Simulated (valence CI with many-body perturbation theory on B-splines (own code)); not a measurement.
E1 transitions of Sg⁹³⁺

Level of theory: valence CI with perturbative core correlation (CI+MBPT): three valence electrons over a frozen Dirac-Fock core [Ne], radial functions for each j: 11 s, 11 p, 10 d, 8 f, 5 g, 2 h, with the one-electron correlation potential Σ1, the two-electron term Σ2, the three-electron term Σ3, Breit, model QED; selected CI, second order for the rest, scaled by the run's own slope (own B-spline code, finite nucleus).

No measured spectrum was set against this ion. As an estimate, large intervals hold to a few tenths of a per cent, small ones and those within an open d or f shell to about a per cent.

Lines 201 to 250 of 571 in falling wavelength, among levels below 75874 × 10³ cm⁻¹, chosen from the strongest by gf and those to the six lowest levels. Wavelengths and rates use the calculated energies. Electric multipoles are in the length gauge with retardation, E1 and E2 with the static RPA response of the core. Weak lines are less certain than strong ones. Lines between different terms over intervals too small for the method are left out, as are lines whose strength nearly cancels. Where a level lies close to another of its J and parity, the split of strength between their lines is uncertain.

Levels are named by their leading jj configuration (3d3/2^4 stands for four electrons in 3d with j = 3/2), which in mixed levels can hold well under half, so a name can repeat and another be missing. Letters in brackets count levels of one name in rising energy.

```
λ vac (Å)                          Upper                          Lower   A (s⁻¹)  S (a.u.)
    4.972             (3s 3p3/2^2) J=5/2             (3s^2 3p3/2) J=3/2  2.46e+13  8.95e-03
    4.969      (3p3/2^2 3d3/2) J=3/2 [a]     (3s 3p3/2 3d3/2) J=3/2 [b]  1.83e+13  4.42e-03
    4.968          (3p3/2 3d5/2^2) J=9/2             (3s 3d5/2^2) J=7/2  2.69e+13  1.63e-02
    4.966  (3p3/2 3d3/2 3d5/2) J=7/2 [b]     (3s 3d3/2 3d5/2) J=5/2 [b]  4.91e+13  2.38e-02
    4.966     (3p3/2 3d3/2 3d5/2) J=11/2         (3s 3d3/2 3d5/2) J=9/2  1.11e+14  8.03e-02
    4.966          (3p3/2 3d3/2^2) J=7/2             (3s 3d3/2^2) J=5/2  1.28e+14  6.18e-02
    4.965          (3p3/2 3d3/2^2) J=5/2             (3s 3d3/2^2) J=5/2  1.24e+13  4.49e-03
    4.965  (3p3/2 3d3/2 3d5/2) J=7/2 [b]     (3s 3d3/2 3d5/2) J=7/2 [c]  3.43e+13  1.66e-02
    4.965     (3s 3p1/2 3d3/2) J=3/2 [a]             (3s 3p1/2^2) J=1/2  7.88e+10  1.90e-05
    4.963  (3p1/2 3p3/2 3d5/2) J=3/2 [a]         (3s 3p1/2 3d5/2) J=3/2  2.56e+13  6.18e-03
    4.960  (3p1/2 3p3/2 3d3/2) J=5/2 [b]     (3s 3p1/2 3d3/2) J=3/2 [b]  3.33e+13  1.20e-02
    4.957     (3s 3p3/2 3d3/2) J=5/2 [a]     (3s 3p1/2 3p3/2) J=3/2 [b]  1.36e+13  4.89e-03
    4.957      (3p3/2 3d5/2^2) J=5/2 [a]             (3s 3d5/2^2) J=5/2  2.77e+13  1.00e-02
    4.956      (3p1/2 3p3/2 3d5/2) J=7/2         (3s 3p1/2 3d5/2) J=7/2  6.01e+12  2.89e-03
    4.953  (3p3/2 3d3/2 3d5/2) J=5/2 [c]     (3s 3d3/2 3d5/2) J=3/2 [b]  1.97e+13  7.09e-03
    4.951      (3p3/2 3d5/2^2) J=7/2 [a]             (3s 3d5/2^2) J=5/2  5.21e+13  2.50e-02
    4.951  (3p1/2 3p3/2 3d5/2) J=5/2 [a]     (3s 3p1/2 3d5/2) J=5/2 [b]  1.59e+13  5.72e-03
    4.946      (3p1/2 3p3/2 3d5/2) J=9/2         (3s 3p1/2 3d5/2) J=7/2  1.88e+13  1.12e-02
    4.946         (3p3/2 3d5/2^2) J=11/2             (3s 3d5/2^2) J=9/2  6.89e+13  4.94e-02
    4.946          (3p3/2^2 3d3/2) J=5/2     (3s 3p3/2 3d3/2) J=3/2 [b]  8.05e+13  2.89e-02
    4.946          (3p1/2 3d3/2^2) J=5/2          (3p1/2^2 3d3/2) J=3/2  1.76e+13  6.31e-03
    4.943      (3d3/2^2 3d5/2) J=5/2 [a]  (3p1/2 3d3/2 3d5/2) J=3/2 [b]  6.98e+12  2.50e-03
    4.942  (3p3/2 3d3/2 3d5/2) J=7/2 [b]         (3s 3d3/2 3d5/2) J=9/2  1.25e+13  5.93e-03
    4.942  (3p1/2 3p3/2 3d3/2) J=5/2 [a]         (3s 3p1/2 3d3/2) J=5/2  8.89e+12  3.18e-03
    4.940      (3p3/2^2 3d3/2) J=3/2 [b]     (3s 3p3/2 3d3/2) J=1/2 [b]  8.21e+13  1.95e-02
    4.939  (3p3/2 3d3/2 3d5/2) J=3/2 [b]     (3s 3d3/2 3d5/2) J=3/2 [b]  2.07e+13  4.93e-03
    4.937      (3p3/2 3d5/2^2) J=3/2 [a]             (3s 3d5/2^2) J=1/2  3.74e+13  8.88e-03
    4.937          (3p3/2 3d5/2^2) J=1/2             (3s 3d5/2^2) J=3/2  7.25e+13  8.62e-03
    4.936  (3p3/2 3d3/2 3d5/2) J=3/2 [c]         (3s 3d3/2 3d5/2) J=1/2  4.20e+13  9.97e-03
    4.934      (3p3/2^2 3d5/2) J=5/2 [a]     (3s 3p3/2 3d5/2) J=3/2 [b]  5.95e+13  2.12e-02
    4.934  (3p3/2 3d3/2 3d5/2) J=7/2 [a]     (3s 3d3/2 3d5/2) J=5/2 [a]  3.69e+13  1.75e-02
    4.932      (3p3/2 3d3/2^2) J=3/2 [b]             (3s 3d3/2^2) J=1/2  9.47e+13  2.24e-02
    4.929  (3p3/2 3d3/2 3d5/2) J=7/2 [c]     (3s 3d3/2 3d5/2) J=5/2 [b]  2.62e+13  1.24e-02
    4.927  (3p3/2 3d3/2 3d5/2) J=5/2 [c]     (3s 3d3/2 3d5/2) J=5/2 [b]  2.00e+13  7.08e-03
    4.923          (3d3/2^2 3d5/2) J=3/2  (3p1/2 3d3/2 3d5/2) J=3/2 [b]  3.69e+13  8.68e-03
    4.922          (3p3/2 3d3/2^2) J=5/2  (3p1/2 3p3/2 3d3/2) J=3/2 [b]  7.99e+13  2.82e-02
    4.921          (3p1/2 3p3/2^2) J=3/2     (3s 3p1/2 3p3/2) J=3/2 [b]  6.54e+12  1.54e-03
    4.919     (3s 3p3/2 3d3/2) J=3/2 [b]             (3s^2 3d3/2) J=3/2  2.63e+13  6.19e-03
    4.919          (3p3/2 3d3/2^2) J=1/2  (3p1/2 3p3/2 3d3/2) J=3/2 [b]  4.11e+13  4.83e-03
    4.916  (3p3/2 3d3/2 3d5/2) J=5/2 [b]     (3s 3d3/2 3d5/2) J=7/2 [b]  6.82e+12  2.40e-03
    4.915  (3p3/2 3d3/2 3d5/2) J=5/2 [a]     (3s 3d3/2 3d5/2) J=3/2 [a]  2.90e+13  1.02e-02
    4.915          (3p3/2^2 3d5/2) J=3/2     (3s 3p3/2 3d5/2) J=5/2 [b]  4.66e+13  1.09e-02
    4.915  (3p3/2 3d3/2 3d5/2) J=9/2 [b]     (3s 3d3/2 3d5/2) J=7/2 [c]  6.98e+13  4.09e-02
    4.914     (3s 3p3/2 3d3/2) J=5/2 [a]         (3s 3p1/2 3p3/2) J=5/2  1.67e+12  5.87e-04
    4.914  (3p3/2 3d3/2 3d5/2) J=3/2 [a]  (3p1/2 3p3/2 3d5/2) J=3/2 [b]  8.99e+12  2.11e-03
    4.914  (3p3/2 3d3/2 3d5/2) J=3/2 [a]     (3s 3d3/2 3d5/2) J=3/2 [a]  8.98e+12  2.10e-03
    4.913  (3p1/2 3p3/2 3d5/2) J=5/2 [b]         (3s 3p1/2 3d5/2) J=3/2  1.44e+13  5.05e-03
    4.912  (3p3/2 3d3/2 3d5/2) J=5/2 [b]     (3s 3d3/2 3d5/2) J=3/2 [a]  2.05e+13  7.20e-03
    4.912  (3p3/2 3d3/2 3d5/2) J=1/2 [a]     (3s 3d3/2 3d5/2) J=3/2 [a]  2.72e+13  3.18e-03
    4.911  (3p1/2 3p3/2 3d3/2) J=3/2 [a]         (3s 3p1/2 3d3/2) J=5/2  1.83e+13  4.27e-03
```

The calculation behind this took 55 s of wall time on one thread of Intel Xeon 6975P-C (Granite Rapids). The host was shared with other jobs.
